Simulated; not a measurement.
Program: an electronic-structure code.

input.yaml

```yaml
crystal:
  periodic: [false, false, false]
  atoms:
    - { symbol: Ta, position_ang: [0.0, 0.0, 0.0] }
    - { symbol: Cl, position_ang: [2.82, 0.0, 0.0] }
    - { symbol: Cl, position_ang: [0.0, 0.0, 2.47] }
    - { symbol: O, position_ang: [0.0, 0.0, -2.02] }
    - { symbol: H, position_ang: [-0.6343, -0.71, -2.3571] }
    - { symbol: Cl, position_ang: [-1.235, 2.139, 0.0] }
    - { symbol: Cl, position_ang: [-1.235, -2.139, 0.0] }
    - { symbol: S, position_ang: [0.8829, -2.249, 1.4151] }
    - { symbol: H, position_ang: [0.0982, -3.3559, 1.0702] }
    - { symbol: H, position_ang: [2.2296, -1.3319, 0.8381] }
basis:
  gaussian: { orbitals: def2-SVP }
hamiltonian:
  xc: hf
neb:
  order_check: false
  images: 5
  f_tol: 0.05
  max_iterations: 8
  final_atoms:
    - { symbol: Ta, position_ang: [0.0, 0.0, 0.0] }
    - { symbol: Cl, position_ang: [2.82, 0.0, 0.0] }
    - { symbol: Cl, position_ang: [0.0, 0.0, 2.47] }
    - { symbol: O, position_ang: [0.0, 0.0, -2.02] }
    - { symbol: H, position_ang: [-0.6343, -0.71, -2.3571] }
    - { symbol: Cl, position_ang: [-1.235, 2.139, 0.0] }
    - { symbol: Cl, position_ang: [-1.235, -2.139, 0.0] }
    - { symbol: S, position_ang: [0.8829, -2.249, 1.4151] }
    - { symbol: H, position_ang: [0.0982, -3.3559, 1.0702] }
    - { symbol: H, position_ang: [2.2296, -1.3319, 0.8381] }
  initial_path: idpp
  optimiser: quickmin
```

Run as:

```bash
$ dft run input.yaml --threads 4 --pin off --max-ram 5120MiB --backend cpu --events-out ev --progress --plain --runs-dir out
```

Problem. What happens when this is run?

Solution. The input was rejected before any iteration.

```
Error: YAML parse error: error: line 35 column 14: unknown variant `quickmin`, expected one of quadratic_models, fire, lbfgs
  --> <input>:35:14
   |
33 |     - { symbol: H, position_ang: [2.2296, -1.3319, 0.8381] }
34 |   initial_path: idpp
35 |   optimiser: quickmin
   |              ^ unknown variant `quickmin`, expected one of quadratic_models, fire, lbfgs
```

The run behind this (10 atoms in its input) lasted 0.02 s of wall time on 4 threads of AMD EPYC 9R45 (Zen 5). The host was shared with other jobs. The program was a development build.
